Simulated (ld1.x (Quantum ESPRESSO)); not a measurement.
Ce PAW: all-electron and pseudo phase curves

Ce, PAW, made with ld1.x (Quantum ESPRESSO) 7.5 (LDA (PZ), scalar-relativistic). Core [Kr] 4d10, reference 4f1 5s2 5p6 5d1 6s1.5 6p0 (charge +0.5). Waves: 5s (bound): rcut 2.60, rcutus 2.90 bohr; 6s (bound): rcut 2.60, rcutus 2.90 bohr; 5p (bound): rcut 3.15, rcutus 3.34 bohr; 6p (bound, empty): rcut 3.15, rcutus 3.34 bohr; 5d (bound): rcut 2.20, rcutus 2.35 bohr; 5d channel at 0.95 Ry: rcut 2.20, rcutus 2.35 bohr; 4f (bound): rcut 1.30, rcutus 1.70 bohr; 4f channel at -0.2 Ry: rcut 1.30, rcutus 1.70 bohr. Local part: all-electron potential smoothed inside 1.30 bohr (lloc = -2). Core correction: Bessel-smoothed model core inside 1.30 bohr. Augmentation charge: BESSEL, radius 1.05 bohr.

The phase is arctan(r·u′/u) with u = r·R(r), unwrapped; energies in Ry, scanned from -5 to 5 Ry. A pole is an energy at which the radial function vanishes at the test radius. The pseudo phase is shifted by a multiple of π to meet the all-electron one at the reference energy, and phase errors are pseudo minus all-electron; the curves can meet again beyond the range given. Levels narrower than the energy grid can be missing from the lists of poles.

Problem. For each channel, where are the poles, and over which energies does the pseudopotential scatter like the atom?

Solution.

| channel | radius (bohr) | reference energy (Ry) | poles, all-electron | poles, pseudo | unbroken range about the reference energy with phases within 0.05 rad | phase error 1 Ry above the reference energy (rad) |
| --- | --- | --- | --- | --- | --- | --- |
| s | 3.65 | -0.46 | -3.19, 0.91 | -3.19, -1.74, 1.02 | -1.7 to 2.0 | +0.012 |
| p | 3.65 | -0.25 | -1.87, 1.77 | -1.86, -1.25, 0.93 | -0.8 to -0.1 | -0.186 |
| d | 3.65 | -0.43 | -0.08, 3.37 | -0.08, 3.35 | the whole range | +0.000 |
| f | 3.65 | -0.62 | -0.60, 1.91 | -0.60, 1.91 | below 3.4 | -0.000 |

Note: ghost state, extra bound levels that the all-electron valence spectrum of the same l lacks: s at -23.7 eV (p not tested). A true bound ghost makes a file unfit for plane-wave use. Its overlap operator is not positive definite in a basis up to 400 Ry (lowest eigenvalue p -0.54), so the file is unfit for use: the generalised eigenproblem breaks down once the basis is large enough, and its test numbers describe a broken file.

Phases in the f channel:

```
E (Ry)  all-electron  pseudo
 -5.00         1.450   1.450
 -4.74         1.447   1.447
 -4.48         1.444   1.444
 -4.22         1.440   1.440
 -3.96         1.436   1.436
 -3.70         1.431   1.431
 -3.44         1.426   1.426
 -3.18         1.421   1.421
 -2.92         1.415   1.415
 -2.66         1.408   1.408
 -2.40         1.399   1.399
 -2.14         1.390   1.390
 -1.88         1.379   1.379
 -1.62         1.365   1.365
 -1.36         1.347   1.347
 -1.10         1.323   1.323
 -0.84         1.278   1.278
 -0.58        -1.712  -1.711
 -0.32        -1.879  -1.879
 -0.06        -1.965  -1.965
  0.20        -2.108  -2.108
  0.46        -2.441  -2.441
  0.72        -3.343  -3.343
  0.98        -4.166  -4.166
  1.24        -4.463  -4.463
  1.50        -4.597  -4.597
  1.76        -4.677  -4.677
  2.02        -4.736  -4.735
  2.28        -4.788  -4.787
  2.54        -4.844  -4.843
  2.80        -4.917  -4.914
  3.06        -5.039  -5.032
  3.32        -5.332  -5.308
  3.58        -6.349  -6.255
  3.84        -7.295  -7.257
  4.10        -7.563  -7.547
  4.36        -7.674  -7.664
  4.62        -7.735  -7.728
  4.88        -7.776  -7.769
```

Cost: the calculation behind this took 2.5 s of wall time on one thread (processor not recorded).
